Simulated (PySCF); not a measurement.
Cl2GaH3O2, neutral, multiplicity 1.

```xyz
8

Ga    -0.1198     0.1410    -0.1004
Cl     1.5973     0.0456    -1.4044
Cl     0.2152     0.2237     2.0456
O     -1.6781     0.8058    -0.7290
H     -1.6079     1.5158    -1.3784
O     -1.1064    -1.6952    -0.1159
H     -1.9629    -1.3587    -0.4463
H     -1.2514    -1.9921     0.7981
```
Charge 0, spin multiplicity 1.

Geometry optimised at B3LYP-D3(BJ)/def2-SVP. The structure was generated by enumeration; whether it is a known compound was not checked. Other conformers were not sampled.

These are PBE/pcSseg-1 (PySCF) values and carry that method's errors. Non-relativistic, no solvent.

Give the absolute GIAO shielding of each atom: isotropic value and principal components (ppm). (The exact figures need the calculation; the answer reports its results.)


| atom | σ(iso) | σ11 | σ22 | σ33 | span |
|---|---|---|---|---|---|
| Ga1 | 1431.8 | 1169.0 | 1528.9 | 1597.3 | 428.3 |
| Cl2 | 898.9 | 805.2 | 829.0 | 1062.4 | 257.2 |
| Cl3 | 901.9 | 794.9 | 845.2 | 1065.6 | 270.7 |
| O4 | 262.7 | 214.4 | 258.8 | 314.9 | 100.5 |
| H5 | 29.5 | 21.2 | 24.1 | 43.2 | 22.0 |
| O6 | 260.5 | 204.3 | 282.1 | 295.1 | 90.8 |
| H7 | 27.4 | 18.4 | 26.3 | 37.4 | 19.0 |
| H8 | 28.4 | 20.7 | 25.2 | 39.5 | 18.8 |
